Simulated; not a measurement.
Polarisabilities and homonuclear dispersion coefficients (atomic units). Level of theory: scalar-relativistic Kohn-Sham, LDA (Slater exchange, Perdew-Wang correlation), spin-polarised, spherical densities, finite nucleus; open shells are filled with parallel spins first (spin-orbit coupling, left out, can overturn this in heavy ions); Fermi nuclear charge, rms radius of each element as measured or else 0.836 A^(1/3) + 0.57 fm (a radial shooting solver on a logarithmic mesh with Libxc functionals). Response by self-consistent Sternheimer equations with the Hartree and adiabatic LDA kernel, the relativistic mass of each level held fixed and spin-orbit coupling left out. For heavy and open-shell atoms this level of theory can miss by tens of per cent. "Uncoupled" leaves out the induced potential. Quadrupole and octupole values are given only where no p, d or f shell is open.

[
 {"species": "Lu+", "configuration": "[Xe] 4f14 6s2", "alpha1 (bohr^3)": "55.40", "alpha1, uncoupled": "98.98", "alpha2 (bohr^5)": "882.1", "alpha3 (bohr^7)": "7878", "C6": "539.4", "C8": "33300", "recommended alpha1": "-"},
 {"species": "Ra", "configuration": "[Rn] 7s2", "alpha1 (bohr^3)": "218.4", "alpha1, uncoupled": "377.9", "alpha2 (bohr^5)": "6990", "alpha3 (bohr^7)": "188400", "C6": "4159", "C8": "619100", "recommended alpha1": "246 +/- 4"},
 {"species": "La3+", "configuration": "[Xe]", "alpha1 (bohr^3)": "7.685", "alpha1, uncoupled": "13.08", "alpha2 (bohr^5)": "28.48", "alpha3 (bohr^7)": "188.9", "C6": "49.06", "C8": "962.5", "recommended alpha1": "-"},
 {"species": "Ho", "configuration": "[Xe] 4f11 6s2", "alpha1 (bohr^3)": "140.1", "alpha1, uncoupled": "272.5", "alpha2 (bohr^5)": "-", "alpha3 (bohr^7)": "-", "C6": "1999", "C8": "-", "recommended alpha1": "165 +/- 10"},
 {"species": "Sm3+", "configuration": "[Xe] 4f5", "alpha1 (bohr^3)": "6.352", "alpha1, uncoupled": "11.78", "alpha2 (bohr^5)": "-", "alpha3 (bohr^7)": "-", "C6": "36.60", "C8": "-", "recommended alpha1": "-"},
 {"species": "Cu2+", "configuration": "[Ar] 3d9", "alpha1 (bohr^3)": "3.250", "alpha1, uncoupled": "4.127", "alpha2 (bohr^5)": "-", "alpha3 (bohr^7)": "-", "C6": "8.991", "C8": "-", "recommended alpha1": "-"},
 {"species": "Br", "configuration": "[Ar] 3d10 4s2 4p5", "alpha1 (bohr^3)": "22.23", "alpha1, uncoupled": "33.67", "alpha2 (bohr^5)": "-", "alpha3 (bohr^7)": "-", "C6": "179.8", "C8": "-", "recommended alpha1": "21 +/- 1"},
 {"species": "Fe", "configuration": "[Ar] 3d6 4s2", "alpha1 (bohr^3)": "56.13", "alpha1, uncoupled": "102.5", "alpha2 (bohr^5)": "-", "alpha3 (bohr^7)": "-", "C6": "488.9", "C8": "-", "recommended alpha1": "62 +/- 4"}
]

Recommended values: Schwerdtfeger and Nagle, table of static dipole polarisabilities (2023 update), measured or computed.

Time and hardware: 8 timed runs behind this took 1.3 to 3.9 s of wall time each (median 2.5 s), on one thread (processor not recorded).
